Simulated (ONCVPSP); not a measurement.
How hard is this Cm (Z = 96) ONCV potential?

| Quantity | Value |
| --- | --- |
| Element | curium (Cm) |
| Generator | ONCVPSP 4.0.1 |
| Type | optimised norm-conserving Vanderbilt (ONCV) |
| Functional | PBE |
| Relativity | scalar-relativistic |
| Frozen core | [Xe] 4f14 5d10 5f7 |
| Valence charge | 11 |
| Reference configuration | 6s2 6p6 6d1 (charge +2) |
| Partial waves | 6s: rc 2.20 bohr, ncon 4, nbas 8, qcut 6.3 1/bohr, local; 6p: rc 2.50 bohr, ncon 4, nbas 7, qcut 5.5 1/bohr, 2 projectors, debl 2.7 Ha; 6d: rc 3.06 bohr, ncon 3, nbas 7, qcut 5.7 1/bohr, 1 projector |
| Local potential | the s channel |
| Core correction | Teter function fitted to the true core (icmod 2), fcfact 0.4 |

Q: For each optimised wave give the share of its norm inside rc, the residual kinetic energy above qcut (Ha) and the cutoffs (Ha) for errors of 10, 1, 0.1 and 0.01 mHa per electron.

A:

| wave | norm inside rc | residual KE | 10 mHa | 1 mHa | 0.1 mHa | 0.01 mHa |
| --- | --- | --- | --- | --- | --- | --- |
| 6s | 0.963 | 2.1e-07 | 9.8 | 12.8 | 15.3 | 17.1 |
| 6p | 0.920 | 6.1e-07 | 4.2 | 6.7 | 11.1 | 13.1 |
| p projector 2 | 0.110 | 1.6e-05 | 4.7 | 10.3 | 13.3 | 17.9 |
| 6d | 0.723 | 3.5e-09 | 4.4 | 6.0 | 7.3 | 8.7 |

The occupied waves need 13 Ha and 15 Ha for 1 and 0.1 mHa. 3 of 4 tests not solved or not reliable.

Cost: the ONCVPSP run behind this needed 4.7 s on one thread (processor not recorded).
